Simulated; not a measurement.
Kinetic energies: the exact non-interacting value of the Kohn-Sham orbitals and orbital-free approximations, in hartree. Species: Lr2+ [Rn] 5f14 7s1; Hs+ [Rn] 5f14 6d5 7s2; As4+ [Ar] 3d10 4s1; I42+ [Ne] 3s1. Calculated with a radial shooting solver on a logarithmic mesh with Libxc functionals: non-relativistic Kohn-Sham, exchange-only LDA, spin-polarised, spherical densities, point nucleus. Every spin shell is full or empty, so the densities are truly spherical. Functionals are evaluated on that one density, not self-consistently.

[
 {"functional": "exact", "Lr2+": "33539.8", "Hs+": "37535.1", "As4+": "2225.89", "I42+": "5274.59"},
 {"functional": "Thomas-Fermi", "Lr2+": "32117", "Hs+": "35967", "As4+": "2089.8", "I42+": "4943.3"},
 {"functional": "von Weizsacker", "Lr2+": "10896", "Hs+": "12001", "As4+": "1064.6", "I42+": "2888.8"},
 {"functional": "TF + vW/9", "Lr2+": "33327", "Hs+": "37300", "As4+": "2208.1", "I42+": "5264.3"},
 {"functional": "LC94", "Lr2+": "33553", "Hs+": "37551", "As4+": "2225.0", "I42+": "5299.9"},
 {"functional": "APBEK", "Lr2+": "33558", "Hs+": "37555", "As4+": "2226.8", "I42+": "5303.9"},
 {"functional": "Perdew 92", "Lr2+": "33330", "Hs+": "37303", "As4+": "2208.4", "I42+": "5264.9"},
 {"functional": "Thakkar", "Lr2+": "33258", "Hs+": "37215", "As4+": "2214.2", "I42+": "5280.6"},
 {"functional": "Pearson", "Lr2+": "33285", "Hs+": "37255", "As4+": "2199.4", "I42+": "5220.3"},
 {"functional": "DePristo-Kress", "Lr2+": "33474", "Hs+": "37461", "As4+": "2222.7", "I42+": "5297.9"}
]

Time and hardware: 4 timed runs behind this took 0.06 to 0.26 s of wall time each, on one thread (processor not recorded).
